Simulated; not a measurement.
Compare A (`C=CC(C=C)=CC`) with its isomer B (`C=C1CCCC1=C`).

Gas-phase electronic energies from the program, PBE0-D4/def2-TZVP geometries. CCSD(T)/CBS adds triple-zeta CCSD(T) − MP2 to the extrapolated MP2 energy (def2 sets, frozen cores). Functionals use def2-TZVPP. B3LYP here is the variant with VWN-RPA as its local correlation; programs differ in this. Each species was taken in one conformer, which may not be the lowest.

Q: Which is lower in electronic energy at CCSD(T)/CBS, and by how much? (An estimate is asked.)

A: the program gave: B, by 15.9 kcal/mol.

Q: Give E(B) − E(A) in kcal/mol with PBE0-D4, BLYP-D4, CCSD/def2-TZVPP, ωB97M-V, HF/def2-TZVPP, B3LYP, PBE-D4. (Best estimate.)

A: The calculation gave: PBE0-D4 -19.0, BLYP-D4 -10.2, CCSD/def2-TZVPP -17.0, ωB97M-V -17.7, HF/def2-TZVPP -14.4, B3LYP -12.2, PBE-D4 -15.9. None reverses the order clearly.

Largest T1 diagnostic: 0.011.

From PBE to PBE0 (25 % exact exchange), in def2-TZVPP and without D4, E(B) − E(A) moves by −3.2 kcal/mol. In def2-TZVPP, CCSD(T) changes the Hartree–Fock value by −1.9 kcal/mol (the triples alone add +0.7 kcal/mol) and MP2 changes it by −3.7 kcal/mol.

Wall-clock times of runs on species here (17 atoms): PBE0-D4/def2-TZVPP single point (2 runs), 1.8 to 2.1 s each; PBE0-D4/def2-TZVP relaxation (2 runs), 11 to 60 s each. They ran on one NVIDIA H100 GPU, with 2 threads of AMD EPYC 7R13. The hosts and some GPUs were shared, and the program was a development build.
